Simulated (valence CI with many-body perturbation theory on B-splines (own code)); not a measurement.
# Level structure of Db LXXIII

Computed by valence CI with perturbative core correlation (CI+MBPT): five valence electrons over a frozen Dirac-Fock core [Ar] 3d10, radial functions for each j: 9 s, 9 p, 8 d, 6 f, 3 g, 1 h, with the one-electron correlation potential Σ1, the two-electron term Σ2, the three-electron term Σ3, Breit, model QED; selected CI, second order for the rest (own B-spline code, finite nucleus).

No measured spectrum was set against this ion. As an estimate, large intervals hold to a few tenths of a per cent, small ones and those within an open d or f shell to about a per cent. Among the levels kept, up to 560 cm⁻¹ of a level comes from second order outside the variational space, and about a tenth of that is noise between levels of different J, which matters for small intervals.

Levels 1 to 45 of 60, with energies above the lowest level, (4s^2 4p1/2^2 4p3/2) J=3/2. "Leading %" is the weight of the configuration and term that name the level; weights of strongly mixed levels are sums over their largest components and can fall short. In the jj column 3d3/2^4 stands for four electrons in 3d with j = 3/2. Lifetimes count E1, E2, E3, M1 and M2 decay at the calculated energies, and are blank where another channel may lead or the interval is too uncertain; long ones can be off by a factor of two.

| No. | Configuration | Term | J | E (× 10³ cm⁻¹) | Leading % | Lifetime | Second component | Leading jj |
| --- | --- | --- | --- | --- | --- | --- | --- | --- |
| 1 | 4s²4p³ | ²P° | 3/2 | 0.00 | 49 |  | 28 % 4s²4p³ ²D° | 4s^2 4p1/2^2 4p3/2 (100 %) |
| 2 | 4s²4p²4d | ²D | 3/2 | 2182.2 | 43 | 15.3 ps | 32 % 4s²4p²4d ⁴F | 4s^2 4p1/2^2 4d3/2 (100 %) |
| 3 | 4s²4p²4d | ²D | 5/2 | 3280.3 | 36 | 685 fs | 19 % 4s²4p²4d ⁴D | 4s^2 4p1/2^2 4d5/2 (100 %) |
| 4 | 4s²4p³ | ⁴S° | 3/2 | 5152.0 | 55 | 426 ps | 44 % 4s²4p³ ²D° | 4s^2 4p1/2 4p3/2^2 (100 %) |
| 5 | 4s²4p³ | ²D° | 5/2 | 5215.4 | 99 | 297 ps |  | 4s^2 4p1/2 4p3/2^2 (99 %) |
| 6 | 4s²4p³ | ²P° | 1/2 | 5311.1 | 100 | 648 ps |  | 4s^2 4p1/2 4p3/2^2 (100 %) |
| 7 | 4s²4p²4f | ²F° | 5/2 | 5631.8 | 41 | 850 fs | 29 % 4s²4p²4f ⁴G° | 4s^2 4p1/2^2 4f5/2 (99 %) |
| 8 | 4s²4p²4f | ²F° | 7/2 | 5975.4 | 37 | 1.69 ps | 17 % 4s²4p²4f ⁴F° | 4s^2 4p1/2^2 4f7/2 (100 %) |
| 9 | 4s4p⁴ | ⁴P | 5/2 | 6696.6 | 67 | 382 fs | 30 % 4s4p⁴ ²D | 4s 4p1/2^2 4p3/2^2 (97 %) |
| 10 | 4s4p⁴ | ²S | 1/2 | 6900.0 | 62 | 154 fs | 23 % 4s4p⁴ ⁴P | 4s 4p1/2^2 4p3/2^2 (94 %) |
| 11 | 4s4p⁴ | ²P | 3/2 | 6913.5 | 47 | 83.7 fs | 31 % 4s4p⁴ ²D | 4s 4p1/2^2 4p3/2^2 (89 %) |
| 12 | 4s²4p²4d | ⁴F | 5/2 | 7316.4 | 46 | 20.5 ps | 44 % 4s²4p²4d ²F | 4s^2 4p1/2 4p3/2 4d3/2 (99 %) |
| 13 | 4s²4p²4d | ⁴F | 3/2 | 7330.2 | 40 | 844 fs | 26 % 4s²4p²4d ⁴D | 4s^2 4p1/2 4p3/2 4d3/2 (98 %) |
| 14 | 4s²4p²4d | ⁴D | 1/2 | 7330.3 | 80 | 21.2 ps | 13 % 4s²4p²4d ²P | 4s^2 4p1/2 4p3/2 4d3/2 (99 %) |
| 15 | 4s²4p²4d | ²G | 7/2 | 7389.4 | 56 | 80.1 ps | 25 % 4s²4p²4d ²F | 4s^2 4p1/2 4p3/2 4d3/2 (99 %) |
| 16 | 4s²4p²4d | ²D | 5/2 | 7587.8 | 38 | 43.2 fs | 24 % 4s²4p²4d ²F | 4s^2 4p1/2 4p3/2 4d3/2 (98 %) |
| 17 | 4s²4p²4d | ²D | 3/2 | 7621.7 | 36 | 29.2 fs | 26 % 4s²4p²4d ²P | 4s^2 4p1/2 4p3/2 4d3/2 (91 %) |
| 18 | 4s²4p²4d | ²P | 1/2 | 7630.4 | 39 | 37.2 fs | 32 % 4s²4p²4d ⁴P | 4s^2 4p1/2 4p3/2 4d3/2 (95 %) |
| 19 | 4s²4p²4d | ⁴D | 7/2 | 8310.1 | 48 | 211 ps | 36 % 4s²4p²4d ⁴F | 4s^2 4p1/2 4p3/2 4d5/2 (100 %) |
| 20 | 4s²4p²4d | ²G | 9/2 | 8388.1 | 65 | 1.95 ns | 35 % 4s²4p²4d ⁴F | 4s^2 4p1/2 4p3/2 4d5/2 (100 %) |
| 21 | 4s²4p²4d | ²P | 3/2 | 8406.4 | 48 | 910 fs | 23 % 4s²4p²4d ⁴P | 4s^2 4p1/2 4p3/2 4d5/2 (99 %) |
| 22 | 4s²4p²4d | ²F | 5/2 | 8432.0 | 39 | 960 fs | 26 % 4s²4p²4d ²D | 4s^2 4p1/2 4p3/2 4d5/2 (99 %) |
| 23 | 4s²4p²4d | ⁴P | 5/2 | 8549.8 | 41 | 313 fs | 37 % 4s²4p²4d ²D | 4s^2 4p1/2 4p3/2 4d5/2 (98 %) |
| 24 | 4s²4p²4d | ²F | 7/2 | 8574.7 | 67 | 382 fs | 17 % 4s²4p²4d ⁴F | 4s^2 4p1/2 4p3/2 4d5/2 (99 %) |
| 25 | 4s²4p²4d | ²D | 3/2 | 8609.0 | 60 | 566 fs | 23 % 4s²4p²4d ²P | 4s^2 4p1/2 4p3/2 4d5/2 (99 %) |
| 26 | 4s²4p²4d | ²P | 1/2 | 8624.4 | 55 | 464 fs | 38 % 4s²4p²4d ²S | 4s^2 4p1/2 4p3/2 4d5/2 (98 %) |
| 27 | 4s4p³4d | ⁴D° | 5/2 | 8852.9 | 29 | 5.67 ps | 16 % 4s4p³4d ⁶D° | 4s 4p1/2^2 4p3/2 4d3/2 (98 %) |
| 28 | 4s4p³4d | ⁴D° | 3/2 | 8859.8 | 29 | 1.66 ps | 20 % 4s4p³4d ⁶D° | 4s 4p1/2^2 4p3/2 4d3/2 (98 %) |
| 29 | 4s4p³4d | ⁴P° | 1/2 | 8865.3 | 48 | 7.70 ps | 24 % 4s4p³4d ⁶D° | 4s 4p1/2^2 4p3/2 4d3/2 (99 %) |
| 30 | 4s4p³4d | ²F° | 7/2 | 8926.6 | 26 | 5.60 ps | 22 % 4s4p³4d ⁴F° | 4s 4p1/2^2 4p3/2 4d3/2 (98 %) |
| 31 | 4s4p³4d | ²D° | 3/2 | 9048.0 | 34 | 152 fs | 14 % 4s4p³4d ⁴D° | 4s 4p1/2^2 4p3/2 4d3/2 (93 %) |
| 32 | 4s4p³4d | ²F° | 5/2 | 9108.1 | 36 | 76.2 fs | 20 % 4s4p³4d ⁴G° | 4s 4p1/2^2 4p3/2 4d3/2 (95 %) |
| 33 | 4s4p³4d | ⁴D° | 1/2 | 9118.5 | 44 | 93.7 fs | 30 % 4s4p³4d ²P° | 4s 4p1/2^2 4p3/2 4d3/2 (95 %) |
| 34 | 4s²4p4d² | ⁴G° | 5/2 | 9551.8 | 48 | 107 fs | 35 % 4s²4p4d² ²F° | 4s^2 4p1/2 4d3/2^2 (95 %) |
| 35 | 4s²4p4d² | ²P° | 1/2 | 9798.8 | 47 | 44.6 fs | 35 % 4s²4p4d² ⁴D° | 4s^2 4p1/2 4d3/2^2 (95 %) |
| 36 | 4s4p³4d | ⁴F° | 9/2 | 9828.2 | 51 | 13.3 ps | 25 % 4s4p³4d ⁶D° | 4s 4p1/2^2 4p3/2 4d5/2 (98 %) |
| 37 | 4s²4p4d² | ²D° | 3/2 | 9857.4 | 40 | 24.1 fs | 30 % 4s²4p4d² ⁴F° | 4s^2 4p1/2 4d3/2^2 (93 %) |
| 38 | 4s4p³4d | ²D° | 5/2 | 9956.7 | 29 | 352 fs | 22 % 4s4p³4d ⁴D° | 4s 4p1/2^2 4p3/2 4d5/2 (98 %) |
| 39 | 4s4p³4d | ⁴D° | 7/2 | 10018 | 32 | 468 fs | 22 % 4s4p³4d ²F° | 4s 4p1/2^2 4p3/2 4d5/2 (96 %) |
| 40 | 4s4p³4d | ²D° | 3/2 | 10040 | 37 | 324 fs | 17 % 4s4p³4d ⁴D° | 4s 4p1/2^2 4p3/2 4d5/2 (95 %) |
| 41 | 4s4p³4d | ⁴D° | 7/2 | 10103 | 32 | 109 fs | 28 % 4s4p³4d ²F° | 4s 4p1/2^2 4p3/2 4d5/2 (93 %) |
| 42 | 4s4p³4d | ²P° | 1/2 | 10177 | 49 | 537 fs | 29 % 4s4p³4d ⁴D° | 4s 4p1/2^2 4p3/2 4d5/2 (98 %) |
| 43 | 4s4p³4d | ²P° | 3/2 | 10206 | 31 | 110 fs | 13 % 4s4p³4d ²D° | 4s 4p1/2^2 4p3/2 4d5/2 (93 %) |
| 44 | 4s4p³4d | ²D° | 5/2 | 10238 | 35 | 108 fs | 22 % 4s4p³4d ²F° | 4s 4p1/2^2 4p3/2 4d5/2 (93 %) |
| 45 | 4s²4p³ | ²P° | 3/2 | 10468 | 49 | 41.9 ps | 27 % 4s²4p³ ²D° | 4s^2 4p3/2^3 (96 %) |

The ionisation energy to 4s²4p² ³P0 of the next ion comes out as 5536.3 eV (NIST: 5530 ± 70 eV (theoretical)). All 60 levels together are meant to be complete up to 10992 × 10³ cm⁻¹.

Time and hardware: the calculation behind this needed 3.8 min of wall time on one thread of Intel Xeon Platinum 8488C (Sapphire Rapids). The host was shared with other jobs, which can slow a run.
